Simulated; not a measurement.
Saddle point of C₂H₇AlO₂, closed shell (C₂H₇AlO₂ ([CH3][O][Al]([CH3])[OH]) → C₂H₅AlO ([CH3][Al]1[CH2][O]1) + H₂O (still joined by a long Al–O bond); bonds formed: Al1–C4, O2–H5; bonds broken: C4–H5; bonds weakened to dative contacts: Al1–O2), PBE0-D4/def2-TZVP structure:

```
12
angstrom
Al -0.2015 -0.1728 -0.1099
O 1.6409 -0.1515 -0.5884
O -0.9574 1.0695 -1.0192
C -0.0600 1.8026 -0.1054
H 1.3400 0.8616 -0.2487
C -0.8028 -1.7858 0.7648
H 1.9012 -0.1459 -1.5162
H 0.5317 2.5447 -0.6562
H -0.6151 2.3360 0.6721
H -0.1301 -2.0798 1.5737
H -0.8412 -2.6167 0.0536
H -1.8056 -1.6622 1.1800
```

Energies are electronic, without zero-point energy. Barriers and step energies count from the start structure reached by relaxing down the imaginary mode; all methods use the PBE0-D4 structures, on which another method's saddle can fall below an end. Program: an electronic-structure code. Basis: def2-TZVPP, with def2-QZVPP for the basis limit. Cores are frozen in the correlated methods. B3LYP uses VWN-RPA correlation. Extrapolation: Hartree–Fock as exp(−7.88 √X), correlation as X^−2.97.

| method | barrier (kcal/mol) | step energy (kcal/mol) |
| --- | --- | --- |
| SPW92 | 57.79 | 51.91 |
| PBE-D4 | 62.87 | 56.11 |
| BLYP-D4 | 69.05 | 61.35 |
| r2SCAN-D4 | ? | 59.78 |
| B97M-V | 70.95 | 62.04 |
| PBE0-D4 | 67.54 | 59.72 |
| B3LYP-D4 | 72.35 | 63.85 |
| r2SCAN0-D4 | 70.24 | 62.18 |
| BHLYP-D4 | 78.01 | 68.07 |
| CAM-B3LYP-D4 | 73.37 | 64.48 |
| wB97X-V | 71.36 | 62.44 |
| wB97M-V | ? | 61.26 |
| B2PLYP | 72.96 | 64.02 |
| PBE-QIDH | 70.96 | 62.20 |
| RPA on PBE | 71.12 | 61.44 |
| HF | 88.93 | 76.19 |
| MP2 | ? | 62.49 |
| CCSD | 75.05 | 64.86 |
| CCSD(T) | 72.04 | 62.40 |

Q: Fill in the withheld barriers. (Judge from chemistry; the value comes from the calculation.)

A: Computed: r2SCAN-D4 67.05; wB97M-V 70.15; MP2 71.34 kcal/mol. Each is the energy of the saddle less that of the start structure, by the same method.

For comparison, the barrier by CCSD(T) at an estimated basis limit (MP2 extrapolated from triple and quadruple zeta, plus CCSD(T) − MP2 in triple zeta) is 71.91 kcal/mol.

No T1 diagnostic of these runs exceeds 0.014.

Labels in which every atom is bracketed show which atoms are joined, not bond orders.

For scale, one of the runs: CCSD(T)/def2-TZVPP, 264 basis functions, launched by `dft run in.yaml --threads 8 --pin off --events-out ev --progress --plain --max-ram 19148MiB`. Time: 24 s of wall clock on 8 CPU threads of an Intel Xeon 6975P-C; the host was shared. Peak host memory: 7.1 GiB.
